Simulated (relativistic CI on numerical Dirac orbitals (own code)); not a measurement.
**Es²³⁺: q coefficients and field-shift factors**

Calculated at this level of theory: Dirac-Coulomb-Breit CI, KLI orbitals optimised for each configuration, derivatives by finite differences, unscaled Slater integrals, QED left out (own radial code, finite nucleus).

Configuration list (outside the closed core [Kr] 4d10 4f14): 5s²5p⁶5d⁸, 5s²5p⁶5d⁷5f, 5s²5p⁵5d⁹, 5s²5p⁶5d⁷6s, 5s²5p⁴5d¹⁰, 5s5p⁶5d⁹, 5s²5p⁶5d⁷6p, 5s²5p⁶5d⁶6s². Levels of other configurations are missing.

With x = (α/α₀)² − 1 an excitation energy changes as ω = ω₀ + qx; K = 2q/ω₀ is the relative enhancement. Terms are leading LS components, so labels can repeat. The field-shift factor is F = δν/δ⟨r²⟩ for the transition from the lowest level.

Lowest level 5s²5p⁶5d⁸ ³F4.

| Level | ω₀ (cm⁻¹) | q (cm⁻¹) | F (GHz/fm²) |
| --- | --- | --- | --- |
| 5s²5p⁶5d⁸ ¹D2 | 16597 | -972.1 | 1.07 |
| 5s²5p⁶5d⁸ ³P0 | 55114 | 2925 | 4.03 |
| 5s²5p⁶5d⁸ ³F3 | 123671 | 129100 | 22.4 |
| 5s²5p⁶5d⁸ ³P2 | 142347 | 130100 | 23.9 |
| 5s²5p⁶5d⁸ ³P1 | 151055 | 129600 | 25.4 |
| 5s²5p⁶5d⁸ ¹G4 | 156799 | 127300 | 24.3 |
| 5s²5p⁶5d⁸ ³F2 | 262672 | 259200 | 45 |
| 5s²5p⁶5d⁸ ¹S0 | 312627 | 258400 | 47 |
| 5s²5p⁵5d⁹ ¹D°2 | 1099361 | 147600 | 92.8 |
| 5s²5p⁵5d⁹ ³F°4 | 1101676 | 160300 | 92.8 |
| 5s²5p⁵5d⁹ ³D°3 | 1105033 | 113600 | 92 |
| 5s²5p⁶5d⁷6s ⁵F5 | 1116055 | -658500 | 2690 |
| 5s²5p⁶5d⁷5f ³G°4 | 1131320 | -5534 | 89.5 |
| 5s²5p⁶5d⁷5f ⁵G°5 | 1132958 | -4231 | 90.5 |
| 5s²5p⁶5d⁷6s ³F4 | 1133459 | -647600 | 2640 |
| 5s²5p⁶5d⁷5f ³P°2 | 1141654 | -8802 | 90.6 |
| 5s²5p⁶5d⁷5f ⁵G°6 | 1144285 | 832.4 | 92.4 |
| 5s²5p⁶5d⁷5f ³D°1 | 1145743 | 57360 | 91.7 |
| 5s²5p⁶5d⁷6s ³P2 | 1147775 | -655900 | 2670 |
| 5s²5p⁶5d⁷5f ³F°3 | 1150873 | 14830 | 92.7 |
| 5s²5p⁶5d⁷5f ³F°2 | 1151490 | -5004 | 91 |
| 5s²5p⁶5d⁷5f ³I°7 | 1152862 | -9897 | 90.7 |
| 5s²5p⁶5d⁷6s ³P1 | 1154317 | -651100 | 2660 |

At this charge energies of transitions that change n are usually good to better than 1 %, and those within a shell (Δn = 0) to a few per cent. Terms inside the open d or f shell come out 10 to 20 % too wide with unscaled integrals.

Problem. Which transition from the lowest level has the largest |K|?

Solution. 5s²5p⁶5d⁸ ³F3 at 123671 cm⁻¹, K = 2.09.
